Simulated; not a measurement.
Results of a calculation; reference values are marked as such.
Lr XXX, configuration [Xe] 4f14 5d6. Code: a radial shooting solver on a logarithmic mesh with Libxc functionals. Model: scalar-relativistic Kohn-Sham, PBE, spin-unpolarised, spherical densities, point nucleus.

Unscreened Slater integrals over Kohn-Sham orbitals (cm^-1). Empty in this configuration: 6s.

integral,value
"F0(5d,5d)",316860
"F2(5d,5d)",168070
"F4(5d,5d)",116450
"F0(5d,5p)",329190
"F2(5d,5p)",174200
"G1(5d,5p)",219600
"G3(5d,5p)",140180
"F0(5d,5s)",343250
"G2(5d,5s)",156310
"F0(5d,4f)",394970
"F2(5d,4f)",119680
"F4(5d,4f)",60740
"G1(5d,4f)",33714
"G3(5d,4f)",36586
"G5(5d,4f)",31131
"F0(5d,6s)",251290
"G2(5d,6s)",42823
"F0(5p,5p)",343810
"F2(5p,5p)",185070
"F0(5p,5s)",360730
"G1(5p,5s)",234250
"F0(5p,4f)",420640
"F2(5p,4f)",137350
"G2(5p,4f)",40573
"G4(5p,4f)",38425
"F0(5p,6s)",256440
"G1(5p,6s)",28877
"F0(5s,5s)",382050
"F0(5s,4f)",457650
"G3(5s,4f)",53311
"F0(5s,6s)",262540
"G0(5s,6s)",18221
"F0(4f,4f)",697820
"F2(4f,4f)",366220
"F4(4f,4f)",238090
"F6(4f,4f)",173890
"F0(4f,6s)",288060
"G3(4f,6s)",14627
"F0(6s,6s)",221080

Derived for the open shells (J is the average intra-shell exchange parameter used in DFT+U). 5d: Racah B = F2/49 - 5 F4/441 = 2110 cm^-1, C = 35 F4/441 = 9242 cm^-1, C/B = 4.38, F4/F2 = 0.693, J = (F2 + F4)/14 = 20320 cm^-1.

Cost: the calculation behind this needed 0.15 s of wall time on one thread (processor not recorded).
